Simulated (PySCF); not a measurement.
## Nd(Cp)(SH)2 at several levels of theory

Computed with PySCF 2.14.0 (density fitting, no spin-orbit coupling) at the geometry relaxed with PBE0:

```xyz
15
Nd(Cp)(SH)2 (singlet in the valence; each metal's 4f electrons, 3 of them, lie in its core potential, out of spins and levels)
Nd   -0.0786   -0.0230   -0.1777
C     0.8363    0.8781    2.2317
C    -0.5735    1.0494    2.2609
C    -1.1730   -0.2337    2.2937
C    -0.1353   -1.1973    2.2575
C     1.1068   -0.5085    2.2293
H     1.5815    1.6743    2.2223
H    -1.1041    2.0025    2.3032
H    -2.2426   -0.4419    2.3400
H    -0.2682   -2.2802    2.2954
H     2.0967   -0.9662    2.2171
S     2.2758    0.4162   -1.3451
H     1.7479    0.3758   -2.5932
S    -2.3371   -0.4538   -1.5559
H    -1.7325   -0.2917   -2.7576
```

```json
{"level": "PBE0", "basis": "Nd lcecp-1-SVP with ECP49, C def2-SVP, H def2-SVP, S def2-SVP", "state": "singlet", "HOMO (eV)": "-6.87", "gap (eV)": "4.81", "charge on Nd1 (e)": "0.86", "population of f-type functions on Nd1 (polarisation alone where 4f lies in the core)": "0.05", "dipole about the centre of mass (D)": "1.29", "largest force component (eV/Å)": "0.02"}
{"level": "TPSSh", "basis": "the same", "state": "singlet", "HOMO (eV)": "-6.26", "gap (eV)": "3.97", "charge on Nd1 (e)": "0.86", "population of f-type functions on Nd1 (polarisation alone where 4f lies in the core)": "0.04", "dipole about the centre of mass (D)": "1.37", "largest force component (eV/Å)": "0.26"}
{"level": "PBE0", "basis": "Nd lcecp-1-TZVP with ECP49, C def2-TZVP, H def2-TZVP, S def2-TZVP", "state": "singlet", "HOMO (eV)": "-6.89", "gap (eV)": "4.82", "charge on Nd1 (e)": "1.25", "population of f-type functions on Nd1 (polarisation alone where 4f lies in the core)": "0.06", "dipole about the centre of mass (D)": "1.78", "largest force component (eV/Å)": "0.33"}
```

In the lcecp rows the 4f levels are missing from HOMO and gap, and the state counts the valence alone.

Charges are Mulliken's, which hang on the basis. The relaxation used the grid (50, 194), these runs (75, 302) or, all-electron (x2c bases, spin-free X2C Hamiltonian), (99, 590).

Question: What does B3LYP with Nd lcecp-1-SVP with ECP49, C def2-SVP, H def2-SVP, S def2-SVP give here?

Answer: state singlet, HOMO (eV) -6.57, gap (eV) 4.26, charge on Nd1 (e) 0.74, population of f-type functions on Nd1 (polarisation alone where 4f lies in the core) 0.05, dipole about the centre of mass (D) 1.30, largest force component (eV/Å) 0.24. Time: 13 s on 4 threads of Arm Neoverse V1 (shared host), from an already converged density.

No frequency check is given that shows the relaxed geometry to be a minimum. An lcecp potential fixes the number of 4f electrons, so in runs with it no electron can move into or out of that shell.
